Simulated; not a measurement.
The program was given this input:
Input:
```yaml
crystal:
  periodic: [false, false, false]
  atoms:
    - {symbol: C, position_ang: [0.00386916, 0.00066529, 0.10150064]}
    - {symbol: H, position_ang: [0.00046091, 0.97908788, -0.31139250]}
    - {symbol: H, position_ang: [-0.02367585, -0.98307960, -0.29761136]}
basis:
  gaussian:
    orbitals: def2-SVP
hamiltonian:
  xc: {name: wB97X-V}
magnetization: {spin_polarized: true, initial_magnetization: 2}
```

Problem. What does this run give for the number of basis functions, <S^2>, total energy?

Solution. 
```
Property                        Result
-------------------------  -----------
number of basis functions           24
<S^2>                            2.005
total energy               -39.1010 Eh
```
